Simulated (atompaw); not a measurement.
Reading a pseudo-wave (Cm (Z = 96))

Columns: radius, all-electron u(r) and pseudo u(r) of the 6s shell (level -56.87 eV) of curium in the configuration [Xe] 4f14 5d10 5f7 6s2 6p6 6d1 7s1.5 7p0.5; PBE, scalar-relativistic, PAW (atompaw) scheme, atompaw 4.2.0.5.

```csv
r (bohr),all-electron,pseudo
0.098,-0.2921,0.1826
0.196,0.3159,0.3603
0.294,0.2235,0.5284
0.392,-0.3282,0.6825
0.490,-0.5843,0.8187
0.588,-0.4564,0.9341
0.687,-0.1122,1.0269
0.785,0.2714,1.0939
0.883,0.5997,1.1356
0.981,0.8357,1.1524
1.079,0.9782,1.1457
1.177,1.0415,1.1175
1.275,1.0448,1.0707
1.373,1.0059,1.0085
1.471,0.9404,0.9349
1.569,0.8598,0.8536
1.667,0.7727,0.7684
1.765,0.6851,0.6829
1.863,0.6009,0.6001
1.962,0.5215,0.5213
2.060,0.4500,0.4500
2.158,0.3860,0.3860
2.256,0.3294,0.3294
2.354,0.2799,0.2799
2.452,0.2369,0.2369
2.550,0.2000,0.2000
```

Problem. How many radial nodes do the two functions have?

Solution. The all-electron 6s function has n − l − 1 = 5 (the table is too coarse to show those close to the nucleus); the pseudo-wave has 0, since the states of the same l below it are removed with the core.

Problem. At about which radius was the pseudo-wave matched?

Solution. 2.20 bohr. The columns agree to 0.0005 from 1.96 bohr on; several derivatives are matched, so the curves merge somewhat inside the radius.

Problem. Is the pseudo-wave norm-conserving?

Solution. No, it belongs to a PAW set: the norm inside the radius is not constrained, and the difference is carried by the augmentation charge.

Cost: the atompaw run behind this needed 11 s of wall time on one thread (processor not recorded).
